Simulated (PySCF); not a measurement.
CCl$_{2}$F, charge +1, singlet, geometry from GFN2-xTB (a state made from the parent by changing its charge). Base run: PySCF with HF/3-21G.

The PySCF input:
```python
from pyscf import gto, scf

mol = gto.M(
    atom='''
F    -0.043466    1.567312   -0.012402
C    -0.007588    0.273610   -0.002165
Cl    1.473223   -0.422390    0.037757
Cl   -1.447533   -0.503931   -0.030427
''',
    basis='3-21g',
    charge=1,
    spin=0,
    verbose=4,
    symmetry=True,
)

mf = scf.RHF(mol)
mf.kernel()
mf.analyze()
```

Each row names what was changed in the base input (with any setting that the change needs).

```tsv
change	ΔE vs base (eV)	point group used	SCF cycles
base	0.00	C2v	11
irrep_nelec = A1:22 A2:4 B1:8 B2:14	14.10	C2v	12
symmetry_subgroup = Cs	0.00	Cs	11
irrep_nelec = A1:22 A2:6 B1:6 B2:14	57.47	C2v	12
irrep_nelec = A1:20 A2:4 B1:8 B2:16	15.73	C2v	10
symmetry_subgroup = C2	0.00	C2	11
irrep_nelec = A1:20 A2:6 B1:6 B2:16	59.91	C2v	10
symmetry = off	0.00	C1	11
```
